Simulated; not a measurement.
One start relaxed at several levels (unnamed code in def2-TZVP with def2 ECPs; the program runs unrestricted): GaI2, multiplicity 2.

```xyz
3

Ga     0.7697     0.3604     0.2644
I     -0.7129     1.5215    -1.6034
I     -0.0568    -1.8819     1.3390
```
Charge 0, spin multiplicity 2.

Bonds are judged by distance (1.2 times the sum of covalent radii, 1.32 for bridging hydrogen, 1.5 where pieces are held stiffly; atoms across a flat four-ring of two O, N, S or halogen bridges, and doubly bridged s-block atoms, are not joined).

The multiplicity alone is fixed; the levels may sit in different spatial states.

```csv
level,first stationary point,lowering from it (kcal/mol),final structure,point group,Ga–I bonds (Å),lowest mode (cm⁻¹),"rough cost (core-s, shared machine)"
PBE,minimum,0.0,"same bonds, bent, 123°",C2v,2.561,51,200
r2SCAN,minimum,0.0,"same bonds, bent, 121°",C2v,2.525,58,200
B3LYP (VWN5),minimum,0.0,"same bonds, bent, 123°",C2v,2.573,52,200
PBE0,minimum,0.0,?,C2v,?,56,300
```

Estimate the withheld PBE0 entries.


- PBE0, final structure: same bonds, bent, 122°
- PBE0, Ga–I bonds (Å): 2.530

No other multiplicity that converged ends lower. Spin–orbit coupling is left out, which matters for heavy atoms.
PBE, B3LYP (VWN5): At the end point <S²> = 0.75.
r2SCAN, PBE0: At the end point <S²> = 0.76.
